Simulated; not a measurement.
Gas-phase electronic energies from the program, PBE0-D4/def2-TZVP geometries. CCSD(T)/CBS adds triple-zeta CCSD(T) − MP2 to the extrapolated MP2 energy (def2 sets, frozen cores). This one scheme is used for every species. Functionals use def2-TZVPP. For Ge outer-core shells are correlated without core-valence functions, which leaves a few kJ/mol of doubt a bond. Scalar relativity is left out up to krypton. Each species was taken in one conformer, which may not be the lowest.

Reaction (substitution at a C–S bond): `O=[C](S)[GeH3]` + `BO` → `BO[C](=O)[GeH3]` + H₂S

| level | ΔE (kJ/mol) |
| --- | --- |
| PBE0-D4 | 10.1 |
| revPBE | 20.2 |

(1) What does CCSD(T)/CBS give? (Estimate.)

(2) What do rigid-rotor, harmonic-oscillator terms from PBE0-D4/def2-TZVP frequencies (298.15 K, 1 bar) make of the CCSD(T)/CBS value? (An estimate is asked.)

Largest T1 diagnostic among the species: 0.016.

## Answers

(1) The calculation gave: +6.4 kJ/mol. The listed levels differ from it by 3.7, 13.8 kJ/mol.

(2) The calculation gave: ΔZPE = -9.2 kJ/mol, ΔH = -1.0 kJ/mol, ΔS = -14 J/(mol·K), ΔG = +3.3 kJ/mol. Modes under 50 cm⁻¹ make the entropy rough.

Leaving LDA and LC-ωPBE aside and taking each functional with its dispersion term where it has one, the values, not all of them listed here, spread over 23.8 kJ/mol, from ωB97X-V to revPBE-D4. LDA lies −5.6 kJ/mol from PBE without D4. In def2-TZVPP, CCSD(T) changes the Hartree–Fock value by +21.3 kJ/mol (the triples alone add +4.8 kJ/mol) and MP2 changes it by +27.6 kJ/mol. From BLYP to BHLYP (50 % exact exchange), in def2-TZVPP and without D4, ΔE moves by −19.0 kJ/mol.

CCSD(T)/CBS has its own doubt, a few kJ/mol and more with outer-core shells, so smaller differences from it don't rank the levels.

Wall-clock times of runs on species here (3 to 10 atoms): revPBE-D4/def2-TZVPP single point (4 runs), 0.15 to 2.1 s each; PBE0-D4/def2-TZVPP single point (4 runs), 0.25 to 3.2 s each; PBE0-D4/def2-TZVP relaxation (4 runs), 0.6 to 71 s each; PBE0-D4/def2-TZVP vibrational analysis (4 runs), 2.9 s to 2.5 min each. They ran on 2 to 4 threads of Arm Neoverse V1 or Arm Neoverse V2 (where recorded). Some hosts were shared with other jobs. The program was a development build.
